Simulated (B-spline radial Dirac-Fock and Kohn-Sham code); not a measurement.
# Scattering functions of Pa³²⁺

System: Pa³²⁺, 1s2 2s2 2p6 3s2 3p6 3d10 4s2 4p6 4d10 4f13.

The run's input, task.json:

```json
{"items": [{
  "Z": 91,
  "q": 32,
  "cfg": [[1, 0, 2], [2, 0, 2], [2, 1, 6], [3, 0, 2], [3, 1, 6], [3, 2, 10], [4, 0, 2], [4, 1, 6], [4, 2, 10], [4, 3, 13]],
  "A": 231,
  "rrms": 5.6995,
  "do": ["scatter"],
  "s": [0.0, 0.05, 0.1, 0.15, 0.2, 0.25, 0.3, 0.35, 0.4, 0.45, 0.5, 0.6, 0.7, 0.8, 0.9, 1.0, 1.1, 1.2, 1.4, 1.6, 1.8, 2.0, 2.5, 3.0, 3.5, 4.0, 5.0, 6.0],
  "pz": [0, 0.1, 0.2, 0.3, 0.4, 0.5, 0.6, 0.8, 1.0, 1.2, 1.4, 1.6, 1.8, 2.0, 2.5, 3.0, 4.0, 5.0, 7.0, 10.0, 15.0, 20.0, 30.0, 40.0, 60.0, 100.0],
  "hv_scatter": [2000, 5000, 8047.8, 17479.3, 20000, 100000, 500000, 1000000]
}]}
```

Launch: `python xray_run.py task.json out`

Method: relativistic Hartree-Fock (Dirac-Fock) wave functions, averaged over the configuration. Computed with a radial atomic solver. f₀ is the Fourier transform of the spherical electron density, S the Waller-Hartree incoherent function, and s = sin θ/λ. The electron scattering factor follows from the Mott-Bethe formula f_e = 0.023934 Å⁻¹·(Z − f₀)/s².

```
s (Å⁻¹)      f₀       S  f_e (Å)
      0  59.000   0.000        –
   0.05  58.914   0.061  307.180
    0.1  58.657   0.242   77.411
   0.15  58.231   0.541   34.857
    0.2  57.644   0.952   19.959
   0.25  56.901   1.467   13.058
    0.3  56.013   2.078    9.304
   0.35  54.989   2.775    7.036
    0.4  53.843   3.546    5.558
   0.45  52.587   4.382    4.540
    0.5  51.235   5.269    3.807
    0.6  48.305   7.157    2.838
    0.7  45.172   9.129    2.238
    0.8  41.950  11.118    1.834
    0.9  38.744  13.076    1.544
      1  35.643  14.969    1.325
    1.1  32.716  16.780    1.153
    1.2  30.013  18.504    1.014
    1.4  25.383  21.699    0.801
    1.6  21.809  24.607    0.647
    1.8  19.166  27.284    0.531
      2  17.244  29.767    0.441
    2.5  14.228  35.156    0.294
      3  12.120  39.348    0.210
    3.5  10.201  42.499    0.158
      4   8.509  44.908    0.123
      5   6.200  48.396    0.081
      6   5.059  50.824    0.057
```

f₀ starts at the number of electrons, 59, and has fallen to half at s ≈ 1.22 Å⁻¹. The sum of ⟨r²⟩ over the electrons is 4.680 bohr². For an ion f_e diverges as s goes to zero, because of the net charge.
